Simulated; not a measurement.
Values are calculated unless marked as measured or tabulated.
Species: Lu4+. Configuration: [Xe] 4f13 (the NIST ground configuration). Code: a radial shooting solver on a logarithmic mesh with Libxc functionals. Model: Dirac Kohn-Sham, PBE, spin-unpolarised, spherical densities, finite nucleus; open shells fill j = l - 1/2 first; Fermi nuclear charge, rms radius 5.37 fm.

Unscreened Slater integrals over Kohn-Sham orbitals (eV). Large and small components are both included.

| integral | value |
|---|---|
| F0(4f7/2,4f7/2) | 36.692 |
| F2(4f7/2,4f7/2) | 17.423 |
| F4(4f7/2,4f7/2) | 10.927 |
| F6(4f7/2,4f7/2) | 7.8595 |
| F0(4f7/2,4f5/2) | 36.976 |
| F2(4f7/2,4f5/2) | 17.566 |
| F4(4f7/2,4f5/2) | 11.019 |
| G2(4f7/2,4f5/2) | 17.509 |
| G4(4f7/2,4f5/2) | 10.985 |
| G6(4f7/2,4f5/2) | 7.9025 |
| F0(4f7/2,5p3/2) | 21.973 |
| F2(4f7/2,5p3/2) | 7.1942 |
| G2(4f7/2,5p3/2) | 3.4347 |
| G4(4f7/2,5p3/2) | 2.7108 |
| F0(4f7/2,5p1/2) | 23.297 |
| G4(4f7/2,5p1/2) | 3.2250 |
| F0(4f5/2,4f5/2) | 37.265 |
| F2(4f5/2,4f5/2) | 17.716 |
| F4(4f5/2,4f5/2) | 11.115 |
| F0(4f5/2,5p3/2) | 22.032 |
| F2(4f5/2,5p3/2) | 7.1211 |
| G2(4f5/2,5p3/2) | 3.3319 |
| G4(4f5/2,5p3/2) | 2.6420 |
| F0(4f5/2,5p1/2) | 23.367 |
| G2(4f5/2,5p1/2) | 4.0455 |
| F0(5p3/2,5p3/2) | 18.121 |
| F2(5p3/2,5p3/2) | 9.8125 |
| F0(5p3/2,5p1/2) | 18.735 |
| G2(5p3/2,5p1/2) | 9.9808 |
| F0(5p1/2,5p1/2) | 19.442 |

Cost: the run behind this took 0.19 s on one thread (processor not recorded).
